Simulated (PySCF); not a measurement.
Run times: neptunium in cc-pwCVTZ-X2C

Measured wall times of calculations with PySCF 2.14 in cc-pwCVTZ-X2C, with the spin-free X2C one-electron Hamiltonian (Gaussian nucleus), run from one Python driver. Hardware: 1 thread of Neoverse-V1 on a shared host, 3 GiB allowed. The two-electron integrals over 202 functions were computed once and kept in memory (110 CPU seconds with the set-up); the times below exclude them. Kohn-Sham runs start from converged Hartree-Fock orbitals.

Launch command (the driver calls PySCF for each step listed in the task file):

```bash
OMP_NUM_THREADS=1 python atomrun2.py TASK.json OUT
```

| species | step | iterations | wall time (s) |
| --- | --- | --- | --- |
| Np²⁺ [Rn] 5f5 | UHF with spin-orbit constants | 9 | 43 |
| Np²⁺ [Rn] 5f5 | LDA | 7 | 12 |
| Np²⁺ [Rn] 5f5 | PBE | 7 | 18 |
| Np²⁺ [Rn] 5f5 | PBE0 | 7 | 34 |
| Np²⁺ [Rn] 5f5 | r2SCAN | 7 | 42 |
| Np²⁺ [Rn] 5f5 | MP2 (13 electrons) |  | 18 |
| Np²⁺ [Rn] 5f5 | MP2 (31 electrons) |  | 28 |

Peak memory of the process: 3.1 GiB. Times on a shared host vary from run to run.
